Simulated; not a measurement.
Stretching the O3–H4 bond in H2OPb (SMILES [OH][PbH]) (multiplicity 1 held, fragments rigid). Energies count from the point at 0.964 Å.
Geometry at that point (charge 0, multiplicity 1):
| atom | x (Å) | y (Å) | z (Å) |
|---|---|---|---|
| Pb | -0.1201 | -0.1016 | 0.1405 |
| H | -1.4864 | 0.0214 | -1.1432 |
| O | 1.2989 | 0.8935 | -1.0580 |
| H | 0.9450 | 1.1577 | -1.9145 |

```
level                                   energy at R = 3.084 Å (eV)  cost
--------------------------------------  --------------------------  ----
R-HF/def2-SVP                                                9.283     -
R-MP2/def2-SVP                                               6.091     -
R-SCS-MP2/def2-SVP                                           5.679     -
U-SCS-MP2/def2-SVP                                           4.989     -
U-CCSD/def2-SVP                                              4.761     -
R-CCSD(T)/def2-SVP                                           4.166     -
U-CCSD(T)/def2-SVP                                           4.766     -
R-CCSDT/def2-SVP                                             4.785     -
R-CCSDT(Q)/def2-SVP                                          4.615     -
CASSCF(4,3)/def2-SVP                                         4.247     -
SC-NEVPT2 on CASSCF(4,3)/def2-SVP                            5.069    ×1
FIC-NEVPT4(SD) on CASSCF(4,3)/def2-SVP                       4.867    ×1
FIC-MRCISD on CASSCF(4,3)/def2-SVP                           4.768     -
FIC-MRCISD+Q on CASSCF(4,3)/def2-SVP                         4.774    ×1
```

The rows run from 4.166 (R-CCSD(T)/def2-SVP) to 9.283 eV (R-HF/def2-SVP). Both ends are failures of the method, not the bond's true energy: at so long a bond R-HF ends far too high, and coupled cluster on a closed-shell reference breaks down, with R-CCSD(T) here falling well below U-CCSD(T) (4.766 eV) and FIC-MRCISD+Q (4.774 eV).

Restricted levels (R-, RO-) in cc, def2 and unpolarised 6-31G sets keep to the state of the molecule at rest. U- levels take the lowest unrestricted solution at each point, which mixes spins at long bonds. Active spaces are followed from a long bond inwards. Curves can end on different states.

Cores are frozen in the correlated methods. Filled d and f shells under p-block atoms count as core.

Doubts at one or more of the structures used: a restricted determinant that unrestricted orbitals would lower (R-HF/def2-SVP, R-MP2/def2-SVP, R-SCS-MP2/def2-SVP, R-CCSD(T)/def2-SVP, R-CCSDT/def2-SVP, R-CCSDT(Q)/def2-SVP); a spin-contaminated determinant (U-SCS-MP2/def2-SVP, U-CCSD/def2-SVP, U-CCSD(T)/def2-SVP); other coupled-cluster roots lie near (R-CCSD(T)/def2-SVP, R-CCSDT/def2-SVP, R-CCSDT(Q)/def2-SVP); T1 above 0.05 (R-CCSD(T)/def2-SVP, R-CCSDT/def2-SVP, R-CCSDT(Q)/def2-SVP); active orbitals that take no part (CASSCF(4,3)/def2-SVP, SC-NEVPT2 on CASSCF(4,3)/def2-SVP, FIC-NEVPT4(SD) on CASSCF(4,3)/def2-SVP, FIC-MRCISD on CASSCF(4,3)/def2-SVP, FIC-MRCISD+Q on CASSCF(4,3)/def2-SVP).

Codes used: the program with Gaussian orbitals. Values without a source in brackets are computed. In def2 rows elements past Kr take small-core potentials, without spin–orbit coupling.

Costs are rough ratios of core time to FIC-NEVPT4(SD) on CASSCF(4,3)/def2-SVP (about 2.0 s over the structures, on one shared machine); a dash marks a level with no comparable run of its own.
